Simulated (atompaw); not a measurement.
**Building the PAW (atompaw) potential for actinium (PBE, non-relativistic).**

```json
{
  "Element": "Ac (Z = 89)",
  "Generator": "atompaw 4.2.0.5",
  "Type": "PAW",
  "Functional": "PBE",
  "Relativity": "non-relativistic",
  "Frozen core": "[Xe] 4f14 5d10",
  "Valence charge": "11",
  "Reference configuration": "5f0 6s2 6p6 6d1 7s0 7p0 (charge +2)",
  "Partial waves": "6s (bound): rc 3.00 bohr; 7s (bound, empty): rc 2.65 bohr; 6p (bound): rc 2.20 bohr; 7p (bound, empty): rc 3.00 bohr; 6d (bound): rc 3.00 bohr; 6d channel at -0.25 Ry: rc 3.00 bohr; 5f (bound, empty): rc 3.00 bohr; 5f channel at -0.65 Ry: rc 1.70 bohr",
  "Local potential": "troulliermartins scheme with l = 4 at 0 Ry, radius 2.95 bohr",
  "Core correction": "smooth core density matched at 2.25 bohr",
  "Augmentation charge": "besselshape compensation charge, radius 2.90 bohr; PAW radius 3.00 bohr; waves and projectors: custom rrkj vanderbiltortho"
}
```

Poles of the logarithmic derivatives, all-electron (AE) and pseudo (PS). s: poles at -3.0, 3.1 (AE) and -3.0, 2.6, 3.6 (PS) Ry. p: poles at -1.9, 4.2 (AE) and -1.9, 1.8 (PS) Ry. d: poles at 0.0 (AE) and 0.0, 4.6 (PS) Ry. f: poles at -1.1, 3.0 (AE) and -1.1, 3.8 (PS) Ry. Test radius 3.01 bohr.

* Cutoffs needed: 15 Ry and 21 Ry (the cutoffs (Ry, on a coarse ladder) from which the occupation-weighted sum of valence levels, in a spherical-Bessel basis at the reference potential, stays within 10 and 1 mRy of its value at 400 Ry)
* Ghost test: no extra level below or beside the all-electron valence levels (s, p, d, f tested) (spherical-Bessel basis up to 400 Ry, 20 bohr box)
* Lowest eigenvalue of the overlap operator: 0.10 (s channel)
* Overlap eigenvalues printed by atompaw (projector basis): 0.0498, 0.095, 0.147, 0.392, 17.8, 23, 34.4, 50.2
* Share of each valence orbital outside the PAW sphere: 6s 3 %, 7s 84 %, 6p 8 %, 7p 91 %, 6d 37 %, 5f 4 %

The atompaw run behind this took 1 s (wall time) on one thread (processor not recorded).
